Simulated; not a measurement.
Computed with an electronic-structure code on PBE0-D4/def2-TZVP structures; ΔE is electronic, products minus reactants. CBS: MP2 limit from def2 TZ/QZ plus the TZ coupled-cluster correction, frozen cores. For Se outer-core shells are correlated without core-valence functions, which leaves a few kJ/mol of doubt a bond. Scalar relativity is left out up to krypton. One conformer a species, not always the lowest.

`C[SiH2][Se]C` + `OC(F)CF` → `C[Se]C(O)F` + `C[SiH2]CF`  (formal exchange of groups at the Se–Si bond)

`C[SiH2][Se]C`:

Cartesian coordinates in Å:
```
C 1.312 0.051 -1.223
Si -0.500 -0.392 -1.108
Se -1.643 0.918 0.355
C -0.717 0.326 1.976
H 1.806 -0.067 -0.256
H 1.817 -0.601 -1.941
H 1.434 1.086 -1.547
H -0.635 -1.817 -0.694
H -1.183 -0.192 -2.413
H 0.326 0.633 1.956
H -0.798 -0.754 2.081
H -1.219 0.810 2.813
```

`OC(F)CF`:

```xyz
9

O     1.487    0.345   -0.377
C     0.526   -0.250    0.391
F     0.569   -1.625    0.234
C    -0.869    0.222    0.047
F    -1.033    0.176   -1.324
H     1.184    0.334   -1.294
H     0.757   -0.040    1.440
H    -1.001    1.258    0.372
H    -1.620   -0.421    0.511
```

`C[Se]C(O)F`:

```xyz
10

C    -0.387   -1.058   -1.236
Se    0.288   -1.345    0.561
C     0.525    0.547    0.983
O    -0.674    1.197    0.892
F     1.012    0.604    2.266
H     0.363   -0.567   -1.855
H    -1.301   -0.471   -1.195
H    -0.599   -2.044   -1.645
H     1.291    0.989    0.336
H    -0.517    2.149    0.892
```

`C[SiH2]CF`:

Cartesian coordinates in Å:
```
C 0.906 -1.153 0.594
Si 0.425 0.604 0.187
C -1.203 0.640 -0.784
F -2.208 0.000 -0.059
H 1.818 -1.182 1.194
H 1.078 -1.733 -0.316
H 0.109 -1.639 1.161
H 0.260 1.407 1.429
H 1.450 1.263 -0.672
H -1.104 0.127 -1.747
H -1.531 1.665 -0.987
```

| level | ΔE (kcal/mol) |
| --- | --- |
| SCS-MP2/def2-TZVPP | 27.6 |
| HF/def2-QZVPP | 30.2 |
| SCS-MP2/def2-QZVPP | 27.8 |
| CCSD/CBS(def2) | 28.3 |

Question: What does CCSD(T)/CBS give? (An estimate is asked.)

Answer: Computed: +27.9 kcal/mol. The listed levels differ from it by -0.3, 2.3, -0.1, 0.4 kcal/mol.

Largest T1 diagnostic among the species: 0.011.

In def2-TZVPP, CCSD(T) changes the Hartree–Fock value by −2.9 kcal/mol (the triples alone add −0.4 kcal/mol) and MP2 changes it by −2.2 kcal/mol. From PBE to PBE0 (25 % exact exchange), in def2-TZVPP and without D4, ΔE moves by +2.2 kcal/mol.

CCSD(T)/CBS has its own doubt, a few kJ/mol and more with outer-core shells, so smaller differences from it don't rank the levels.

Wall-clock times of runs on species here (9 to 12 atoms): PBE0-D4/def2-TZVPP single point (4 runs), 2.2 to 6.5 s each; PBE0-D4/def2-TZVP relaxation (4 runs), 18 to 41 s each; MP2/def2-QZVPP single point (4 runs), 20 to 37 s each; PBE0-D4/def2-TZVP vibrational analysis (3 runs), 1.9 to 3.1 min each; CCSD(T)/def2-TZVPP single point (4 runs), 56 s to 8.8 min each. They ran on 2 to 4 threads of Arm Neoverse V1 or Arm Neoverse V2 (where recorded). Some hosts were shared with other jobs. The program was a development build.
